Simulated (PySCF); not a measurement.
PySCF input file for B(F)(Me)(SiH3) (CH₆BFSi), SMILES CB(F)[SiH3], B3LYP/def2-TZVP. The structure is a stationary point at r2SCAN-D4/def2-SVP. A frequency run showed that this geometry is not a minimum.

```python
import numpy as np
from pyscf import gto, scf, dft, lo
from pyscf.data import radii
from pyscf.prop.polarizability import rks as pol

mol = gto.M(
    atom='''
    B     0.38105252   -0.27729770    0.31191043
    F     1.66617834   -0.31683414   -0.05560644
    C    -0.05650610   -1.00844774    1.61987547
    H    -0.85951892   -1.73383983    1.39714709
    H    -0.51771690   -0.28303036    2.31453920
    H     0.76651314   -1.52658705    2.13579582
    Si   -0.88186908    0.76491790   -0.91894663
    H    -2.29088319    0.77319715   -0.41348657
    H    -0.88564465    0.16355681   -2.29163108
    H    -0.42841334    2.18653497   -1.05545872
    ''',
    basis='def2-TZVP',
    charge=0,
    spin=0,
    max_memory=1600,
    verbose=4,
)
mf = dft.RKS(mol, xc='b3lyp').density_fit(auxbasis='def2-universal-jkfit')
mf.grids.level = 3
mf.conv_tol = 1e-10
mf.max_cycle = 100
mf.kernel()
mf.analyze()

# [left out here: the lines that compute and print the populations, bond orders, multipoles, ESP charges and polarizability]
```

It prints:

```
PySCF version 2.14.0

[INPUT] verbose = 4
[INPUT] num. atoms = 10
[INPUT] num. electrons = 40
[INPUT] charge = 0
[INPUT] spin (= nelec alpha-beta = 2S) = 0
[INPUT] symmetry False subgroup None
[INPUT] Mole.unit = angstrom
[INPUT] Symbol           X                Y                Z      unit          X                Y                Z       unit  Magmom
[INPUT]  1 B      0.381052520000  -0.277297700000   0.311910430000 AA    0.720084901875  -0.524016707972   0.589425288095 Bohr   0.0
[INPUT]  2 F      1.666178340000  -0.316834140000  -0.055606440000 AA    3.148620737282  -0.598729751512  -0.105080942362 Bohr   0.0
[INPUT]  3 C     -0.056506100000  -1.008447740000   1.619875470000 AA   -0.106781053367  -1.905690039537   3.061120994201 Bohr   0.0
[INPUT]  4 H     -0.859518920000  -1.733839830000   1.397147090000 AA   -1.624255357682  -3.276482422562   2.640225355833 Bohr   0.0
[INPUT]  5 H     -0.517716900000  -0.283030360000   2.314539200000 AA   -0.978343151059  -0.534849865337   4.373845192570 Bohr   0.0
[INPUT]  6 H      0.766513140000  -1.526587050000   2.135795820000 AA    1.448499905480  -2.884831429808   4.036069157791 Bohr   0.0
[INPUT]  7 Si    -0.881869080000   0.764917900000  -0.918946630000 AA   -1.666491038922   1.445485338777  -1.736557453792 Bohr   0.0
[INPUT]  8 H     -2.290883190000   0.773197150000  -0.413486570000 AA   -4.329141812470   1.461130853794  -0.781376373486 Bohr   0.0
[INPUT]  9 H     -0.885644650000   0.163556810000  -2.291631080000 AA   -1.673625832186   0.309077576708  -4.330555119741 Bohr   0.0
[INPUT] 10 H     -0.428413340000   2.186534970000  -1.055458720000 AA   -0.809583880710   4.131952255084  -1.994527916584 Bohr   0.0

nuclear repulsion = 143.998475646707
number of shells = 70
number of NR pGTOs = 249
number of NR cGTOs = 166
basis = def2-TZVP
ecp = {}


[settings echo left out]
init E= -456.007970749491
  HOMO = -0.308622940804383  LUMO = -0.0986891495768845  gap/eV = 5.71259
[...]
MO #90  energy= 1.6209213453566    occ= 0
MO #91  energy= 1.63460911595976   occ= 0
MO #92  energy= 1.78821609318292   occ= 0
MO #93  energy= 1.79595681522675   occ= 0
MO #94  energy= 1.79980480569073   occ= 0
MO #95  energy= 1.83417041613723   occ= 0
MO #96  energy= 1.85103389701714   occ= 0
MO #97  energy= 1.88166589666184   occ= 0
MO #98  energy= 1.88987042849473   occ= 0
MO #99  energy= 1.91581981533691   occ= 0
MO #100 energy= 1.93412160937961   occ= 0
MO #101 energy= 1.99075138542396   occ= 0
MO #102 energy= 2.00517153798537   occ= 0
MO #103 energy= 2.00896180246713   occ= 0
MO #104 energy= 2.03017591272573   occ= 0
MO #105 energy= 2.07467010064333   occ= 0
MO #106 energy= 2.08666019336736   occ= 0
MO #107 energy= 2.13002722937612   occ= 0
MO #108 energy= 2.13265627627558   occ= 0
MO #109 energy= 2.17444224707894   occ= 0
MO #110 energy= 2.18849187346182   occ= 0
MO #111 energy= 2.25077515503667   occ= 0
MO #112 energy= 2.29189998757861   occ= 0
MO #113 energy= 2.33211044089976   occ= 0
MO #114 energy= 2.3645159365309    occ= 0
MO #115 energy= 2.37955446288754   occ= 0
MO #116 energy= 2.39219453950152   occ= 0
MO #117 energy= 2.4019148766256    occ= 0
MO #118 energy= 2.40953543697945   occ= 0
MO #119 energy= 2.45706920531976   occ= 0
MO #120 energy= 2.55466952332528   occ= 0
MO #121 energy= 2.58934144804749   occ= 0
MO #122 energy= 2.67517790266761   occ= 0
MO #123 energy= 2.70320770115318   occ= 0
MO #124 energy= 2.71119563742195   occ= 0
MO #125 energy= 2.77145059164095   occ= 0
MO #126 energy= 2.82263112392045   occ= 0
MO #127 energy= 2.83112407249128   occ= 0
MO #128 energy= 2.86502603342091   occ= 0
MO #129 energy= 2.88618525668367   occ= 0
MO #130 energy= 2.94216939108496   occ= 0
MO #131 energy= 2.99084786815703   occ= 0
MO #132 energy= 3.16469777443053   occ= 0
MO #133 energy= 3.20641286901576   occ= 0
MO #134 energy= 3.29042854234573   occ= 0
MO #135 energy= 3.45066212324947   occ= 0
MO #136 energy= 3.47298608540022   occ= 0
MO #137 energy= 3.60559057037191   occ= 0
MO #138 energy= 3.61847273007569   occ= 0
MO #139 energy= 3.62332225833157   occ= 0
MO #140 energy= 3.64067936575101   occ= 0
MO #141 energy= 3.69545622427864   occ= 0
MO #142 energy= 3.86717650701859   occ= 0
MO #143 energy= 3.98052210733348   occ= 0
MO #144 energy= 4.24950952891897   occ= 0
MO #145 energy= 4.25508521758204   occ= 0
MO #146 energy= 4.29105711653386   occ= 0
MO #147 energy= 4.38633416984348   occ= 0
MO #148 energy= 6.15602086496867   occ= 0
MO #149 energy= 6.18992006314098   occ= 0
MO #150 energy= 6.39729545780756   occ= 0
MO #151 energy= 6.8571829135412    occ= 0
MO #152 energy= 6.85753022117797   occ= 0
MO #153 energy= 6.97015758843493   occ= 0
MO #154 energy= 6.98476908669764   occ= 0
MO #155 energy= 7.0780468990849    occ= 0
MO #156 energy= 7.15803277235811   occ= 0
MO #157 energy= 7.23868979100988   occ= 0
MO #158 energy= 8.34691413850381   occ= 0
MO #159 energy= 8.41214224707502   occ= 0
MO #160 energy= 8.73320309459111   occ= 0
MO #161 energy= 8.84234527670002   occ= 0
MO #162 energy= 8.8777882135569    occ= 0
MO #163 energy= 10.9414670519771   occ= 0
MO #164 energy= 14.8037653668575   occ= 0
MO #165 energy= 22.2546375833032   occ= 0
MO #166 energy= 57.0756656075769   occ= 0
 ** Mulliken pop on meta-lowdin orthogonal AOs  **
 ** Mulliken pop  **
pop of  0 B 1s            1.99969
pop of  0 B 2s            0.85312
pop of  0 B 3s            0.00541
pop of  0 B 4s            0.00028
pop of  0 B 5s            0.00045
pop of  0 B 2px           0.60497
pop of  0 B 2py           0.47596
pop of  0 B 2pz           0.71087
pop of  0 B 3px           0.01415
pop of  0 B 3py           0.00433
pop of  0 B 3pz           0.00723
pop of  0 B 4px           0.00186
pop of  0 B 4py           0.00048
pop of  0 B 4pz           0.00081
pop of  0 B 3dxy          0.00325
pop of  0 B 3dyz          0.00134
pop of  0 B 3dz^2         0.00098
pop of  0 B 3dxz          0.00360
pop of  0 B 3dx2-y2       0.00066
pop of  0 B 4dxy          0.00052
pop of  0 B 4dyz          0.00025
pop of  0 B 4dz^2         0.00045
pop of  0 B 4dxz          0.00076
pop of  0 B 4dx2-y2       0.00056
pop of  0 B 4f-3          0.00037
pop of  0 B 4f-2          0.00073
pop of  0 B 4f-1          0.00040
pop of  0 B 4f+0          0.00024
pop of  0 B 4f+1          0.00038
pop of  0 B 4f+2          0.00030
pop of  0 B 4f+3          0.00030
pop of  1 F 1s            1.99996
pop of  1 F 2s            1.77388
pop of  1 F 3s            0.00259
pop of  1 F 4s            0.00074
pop of  1 F 5s            0.00002
pop of  1 F 2px           1.74582
pop of  1 F 2py           1.85353
pop of  1 F 2pz           1.89138
pop of  1 F 3px           0.00045
pop of  1 F 3py           0.00176
pop of  1 F 3pz           0.00350
pop of  1 F 4px           0.00027
pop of  1 F 4py           0.00013
pop of  1 F 4pz           0.00014
pop of  1 F 3dxy          0.00126
pop of  1 F 3dyz          0.00011
pop of  1 F 3dz^2         0.00095
pop of  1 F 3dxz          0.00189
pop of  1 F 3dx2-y2       0.00307
pop of  1 F 4dxy          0.00011
pop of  1 F 4dyz          0.00001
pop of  1 F 4dz^2         0.00013
pop of  1 F 4dxz          0.00023
pop of  1 F 4dx2-y2       0.00047
pop of  1 F 4f-3          0.00004
pop of  1 F 4f-2          0.00001
pop of  1 F 4f-1          0.00000
pop of  1 F 4f+0          0.00005
pop of  1 F 4f+1          0.00006
pop of  1 F 4f+2          0.00008
pop of  1 F 4f+3          0.00013
pop of  2 C 1s            1.99988
pop of  2 C 2s            1.03511
pop of  2 C 3s            0.00210
pop of  2 C 4s            0.00130
pop of  2 C 5s            0.00005
pop of  2 C 2px           1.13015
pop of  2 C 2py           1.12095
pop of  2 C 2pz           1.16186
pop of  2 C 3px           0.00249
pop of  2 C 3py           0.00158
pop of  2 C 3pz           0.00163
pop of  2 C 4px           0.00041
pop of  2 C 4py           0.00019
pop of  2 C 4pz           0.00036
pop of  2 C 3dxy          0.00112
pop of  2 C 3dyz          0.00088
pop of  2 C 3dz^2         0.00041
pop of  2 C 3dxz          0.00075
pop of  2 C 3dx2-y2       0.00045
pop of  2 C 4dxy          0.00027
pop of  2 C 4dyz          0.00024
pop of  2 C 4dz^2         0.00015
pop of  2 C 4dxz          0.00034
pop of  2 C 4dx2-y2       0.00007
pop of  2 C 4f-3          0.00036
pop of  2 C 4f-2          0.00121
pop of  2 C 4f-1          0.00048
pop of  2 C 4f+0          0.00018
pop of  2 C 4f+1          0.00010
pop of  2 C 4f+2          0.00005
pop of  2 C 4f+3          0.00012
pop of  3 H 1s            0.85600
pop of  3 H 2s            0.00367
pop of  3 H 3s            0.00231
pop of  3 H 2px           0.00035
pop of  3 H 2py           0.00031
pop of  3 H 2pz           0.00007
pop of  4 H 1s            0.85529
pop of  4 H 2s            0.00367
pop of  4 H 3s            0.00231
pop of  4 H 2px           0.00015
pop of  4 H 2py           0.00025
pop of  4 H 2pz           0.00034
pop of  5 H 1s            0.87020
pop of  5 H 2s            0.00496
pop of  5 H 3s            0.00244
pop of  5 H 2px           0.00035
pop of  5 H 2py           0.00015
pop of  5 H 2pz           0.00016
pop of  6 Si 1s           1.99999
pop of  6 Si 2s           1.99963
pop of  6 Si 3s           1.09530
pop of  6 Si 4s           0.00357
pop of  6 Si 5s           0.00021
pop of  6 Si 2px          1.99984
pop of  6 Si 2py          1.99984
pop of  6 Si 2pz          1.99984
pop of  6 Si 3px          0.83850
pop of  6 Si 3py          0.85032
pop of  6 Si 3pz          0.85475
pop of  6 Si 4px          0.00844
pop of  6 Si 4py          0.00704
pop of  6 Si 4pz          0.00707
pop of  6 Si 5px          0.00068
pop of  6 Si 5py          0.00060
pop of  6 Si 5pz          0.00071
pop of  6 Si 6px          0.00007
pop of  6 Si 6py          0.00006
pop of  6 Si 6pz          0.00007
pop of  6 Si 3dxy         0.00339
pop of  6 Si 3dyz         0.00388
pop of  6 Si 3dz^2        0.00422
pop of  6 Si 3dxz         0.00477
pop of  6 Si 3dx2-y2      0.00565
pop of  6 Si 4dxy         0.00066
pop of  6 Si 4dyz         0.00100
pop of  6 Si 4dz^2        0.00208
pop of  6 Si 4dxz         0.00070
pop of  6 Si 4dx2-y2      0.00232
pop of  6 Si 4f-3         0.00017
pop of  6 Si 4f-2         0.00018
pop of  6 Si 4f-1         0.00060
pop of  6 Si 4f+0         0.00040
pop of  6 Si 4f+1         0.00015
pop of  6 Si 4f+2         0.00042
pop of  6 Si 4f+3         0.00067
pop of  7 H 1s            1.08679
pop of  7 H 2s            0.00255
pop of  7 H 3s            0.00052
pop of  7 H 2px           0.00316
pop of  7 H 2py           0.00001
pop of  7 H 2pz           0.00038
pop of  8 H 1s            1.07484
pop of  8 H 2s            0.00278
pop of  8 H 3s            0.00042
pop of  8 H 2px           0.00002
pop of  8 H 2py           0.00052
pop of  8 H 2pz           0.00289
pop of  9 H 1s            1.07500
pop of  9 H 2s            0.00279
pop of  9 H 3s            0.00042
pop of  9 H 2px           0.00031
pop of  9 H 2py           0.00307
pop of  9 H 2pz           0.00004
 [note: PySCF takes these on meta-Lowdin orbitals]
 ** Mulliken atomic charges  **
charge of    0B =      0.30530
charge of    1F =     -0.28276
charge of    2C =     -0.46527
charge of    3H =      0.13728
charge of    4H =      0.13798
charge of    5H =      0.12174
charge of    6Si =      0.30224
charge of    7H =     -0.09341
charge of    8H =     -0.08146
charge of    9H =     -0.08164
Dipole moment(X, Y, Z, Debye): -0.66601, -0.52707,  1.07332
Mulliken charges [ 0.3243 -0.2277 -0.3703  0.1323  0.1324  0.1232  0.0411 -0.0587 -0.0483
 -0.0483] spin [0. 0. 0. 0. 0. 0. 0. 0. 0. 0.]
lowdin charges [-0.733   0.3225 -0.2749  0.1575  0.1584  0.1417  0.3121 -0.0319 -0.0262
 -0.0264] spin [0. 0. 0. 0. 0. 0. 0. 0. 0. 0.]
meta_lowdin charges [ 0.3053 -0.2828 -0.4653  0.1373  0.138   0.1217  0.3022 -0.0934 -0.0815
 -0.0816] spin [0. 0. 0. 0. 0. 0. 0. 0. 0. 0.]
IAO charges [ 0.34   -0.3035 -0.5908  0.1661  0.1668  0.1519  0.4135 -0.1239 -0.11
 -0.1102] spin [0. 0. 0. 0. 0. 0. 0. 0. 0. 0.]
bond order B1-F2: Mayer 1.208, Wiberg (Lowdin) 2.074
bond order B1-C3: Mayer 1.016, Wiberg (Lowdin) 1.395
bond order B1-H4: Mayer 0.030, Wiberg (Lowdin) 0.138
bond order C3-H4: Mayer 0.939, Wiberg (Lowdin) 0.844
bond order B1-H5: Mayer 0.032, Wiberg (Lowdin) 0.139
bond order C3-H5: Mayer 0.938, Wiberg (Lowdin) 0.843
bond order B1-H6: Mayer 0.008, Wiberg (Lowdin) 0.121
bond order C3-H6: Mayer 0.956, Wiberg (Lowdin) 0.866
bond order B1-Si7: Mayer 0.934, Wiberg (Lowdin) 1.117
bond order C3-Si7: Mayer -0.027, Wiberg (Lowdin) 0.114
bond order Si7-H8: Mayer 0.948, Wiberg (Lowdin) 0.942
bond order Si7-H9: Mayer 0.946, Wiberg (Lowdin) 0.934
bond order Si7-H10: Mayer 0.947, Wiberg (Lowdin) 0.935
dipole / D [-0.666  -0.5271  1.0733] traceless quadrupole (Buckingham) / D A [[-3.582   1.5295 -0.2664]
 [ 1.5295  1.9907  0.8768]
 [-0.2664  0.8768  1.5912]]
ESP charges [ 0.6365 -0.3024 -0.6707  0.1582  0.1579  0.1674 -0.0432 -0.0414 -0.0318
 -0.0304]
Isotropic polarizability 55.9455060966
Polarizability anisotropy 5.30581877662
```

The calculation finished and met its thresholds. The printed polarizability anisotropy (5.31 bohr³) is formed from the diagonal elements of the tensor alone, so it depends on the orientation of the molecule. The off-diagonal elements are large here (xy −2.90, xz 2.53, yz −7.42 bohr³), and the true, rotationally invariant anisotropy is much larger. The isotropic value is unaffected.
